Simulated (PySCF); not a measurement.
Spinor energies of Pu(49+) (plutonium, charge +49)

Start: [Kr] 4d9; 4d3/2 filled at m_j = -1/2, +1/2, +3/2; 4d5/2 filled at m_j = -5/2, -3/2, -1/2, +1/2, +3/2, +5/2. Calculated with PySCF 2.14 in an even-tempered Gaussian basis (16 s from 7.1 bohr⁻², ratio 2.8; 14 p from 9.3 bohr⁻², ratio 2.8; 9 d from 9.3 bohr⁻², ratio 2.8; 3 f from 40 bohr⁻², ratio 3): generalised Hartree-Fock with the X2C-1e Hamiltonian and a Gaussian nucleus; one run each with spin-orbit coupling (SO) screened by Boettger's factors, then bare. This is a chosen level, not necessarily the ground level.

```tsv
spinor shell	electrons	ε, screened SO (eV)	ε, bare SO (eV)	weight of nominal j (bare SO)	rms radius, bare SO (bohr)
1s1/2	2	-124858.3	-124853.5	1.000	0.0148
2s1/2	2	-25633.9	-25632.4	1.000	0.0599
2p1/2	2	-24797.5	-24890.6	1.000	0.0499
2p3/2	4	-20539.0	-20516.5	1.000	0.0600
3s1/2	2	-8331.0	-8330.6	1.000	0.152
3p1/2	2	-7955.0	-7976.6	1.000	0.144
3p3/2	4	-6937.4	-6932.0	1.000	0.163
3d3/2	4	-6359.8	-6375.3	1.000	0.140
3d5/2	6	-6157.6	-6148.2	1.000	0.146
4s1/2	2	-3666.1	-3666.0	1.000	0.314
4p1/2	2	-3491.0	-3497.9	1.000	0.311
4p3/2	4	-3168.4	-3166.6	1.000	0.348
4d3/2	3	-2913.6	-2918.5	1.000	0.328
4d5/2	6	-2849.6	-2846.6	1.000	0.338
```

```tsv
quantity	screened SO	bare SO
E (hartree)	-27991.82590	-27996.96846
M_J	3/2	3/2
⟨J²⟩	3.750	3.750
⟨L²⟩	6.259	6.274
⟨S²⟩	1.008	1.024
```

Each row is a mean over spinors that exchange with the open shell spreads.

Breit and QED terms are absent; they matter most for the inner s and p1/2 levels.

Densities and radii are taken from the X2C orbitals without a picture-change correction, which distorts them close to the nucleus.
